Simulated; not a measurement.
Reactions of `C[O][In]([OH])[O]C(C)C`.

Calculated with an electronic-structure code (gas phase, PBE0-D4/def2-TZVP geometries, no zero-point term in ΔE). CCSD(T)/CBS adds triple-zeta CCSD(T) − MP2 to the extrapolated MP2 energy (def2 sets, frozen cores). Functionals use def2-TZVPP. Elements past krypton have def2 core potentials. For Br, In, Sn outer-core shells are correlated without core-valence functions, which leaves a few kJ/mol of doubt a bond. Scalar relativity is left out up to krypton. Each species was taken in one conformer, which may not be the lowest.

```
                                                                                         reaction  PBE0-D4 (kJ/mol)  CCSD(T)/CBS(def2) (kJ/mol)
`C[O][In]([OH])[O]C(C)C` + `C[O][In]([OH])[SH]` → `C[O][In]([SH])[O]C(C)C` + `C[O][In]([OH])[OH]`                 1                           1
                `C[O][In]([OH])[O]C(C)C` + `CC(C)[SiH]` → `CC(C)[Si]C(C)C` + `C[O][In]([OH])[OH]`               -44                         -51
  `C[O][In]([OH])[O]C(C)C` + `[F][Al]([Cl])[Br]` → `C[O][In]([OH])[Br]` + `CC(C)[O][Al]([F])[Cl]`               -89                         -81
        `C[O][In]([OH])[O]C(C)C` + `[SH][SnH2][Cl]` → `C[O][In]([SH])[O]C(C)C` + `[OH][SnH2][Cl]`               -28                         -26
```

Largest T1 diagnostic: 0.017, for `C[O][In]([OH])[OH]`.

Wall times of runs on species here (4 to 21 atoms): PBE0-D4/def2-TZVPP single point (11 runs), 1.9 to 23 s each on 2 to 4 threads, plus one NVIDIA H100 GPU for 4 of the runs; PBE0-D4/def2-TZVP vibrational analysis (4 runs), 45 s to 3.9 min each on 2 threads. The processor was AMD EPYC 7R13 (where recorded). Some hosts and some GPUs were shared, so the times are rough. The program was a development build.
